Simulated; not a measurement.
One change: `CBNC` becomes `CBNC=[Se]`.

PBE0-D4/def2-TZVP geometries, multiplicity 1. Each molecule was computed in one conformer, which needn't be the lowest.

Scalar relativity is left out up to krypton.

```
                                          property  `CBNC`
                 HOMO energy (PBE/def2-TZVPP) / eV   -6.28
    size of the dipole moment (PBE/def2-TZVPP) / D    1.68
                HOMO energy (PBE0/def2-TZVPP) / eV   -7.57
size of the dipole moment (ωB97M-V/def2-TZVPP) / D    1.61
               HOMO–LUMO gap (PBE/def2-TZVPP) / eV    6.11
             HOMO–LUMO gap (B3LYP/def2-TZVPP) / eV    7.91
```

Question: What does the change do to each property? (Estimate.)

Answer: Computed: 
```tsv
property	`CBNC=[Se]`	shift
HOMO energy (PBE/def2-TZVPP) / eV	-5.16	1.12
size of the dipole moment (PBE/def2-TZVPP) / D	2.58	0.90
HOMO energy (PBE0/def2-TZVPP) / eV	-6.26	1.31
size of the dipole moment (ωB97M-V/def2-TZVPP) / D	2.90	1.29
HOMO–LUMO gap (PBE/def2-TZVPP) / eV	2.10	-4.01
HOMO–LUMO gap (B3LYP/def2-TZVPP) / eV	3.64	-4.27
```

With PBE0 the HOMO rises by 1.31 eV and the LUMO falls by 3.00 eV, so the gap narrows by about 4.31 eV. PBE moves the HOMO by 1.12 eV and ωB97M-V by 1.51 eV. The zero-point energy changes by -54.9 kJ/mol with -3 modes. Dipoles are sizes alone; their direction can turn.

B3LYP here is the variant with VWN-RPA as its local correlation; programs differ in this.

Positive LUMOs are unbound, so they and the gaps depend on the basis.

Wall times of runs on species here (11 to 12 atoms): PBE0-D4/def2-TZVPP single point (2 runs), 3 to 3.4 s each; wB97M-V/def2-TZVPP single point (2 runs), 12 to 15 s each; B97M-V/def2-TZVPP single point (2 runs), 12 to 22 s each; PBE0-D4/def2-TZVP relaxation (2 runs), 22 to 37 s each; PBE0-D4/def2-TZVP vibrational analysis (2 runs), 3.1 to 7.5 min each. They ran on 2 to 4 threads of Arm Neoverse V2 (where recorded). Some hosts were shared with other jobs. The program was a development build.
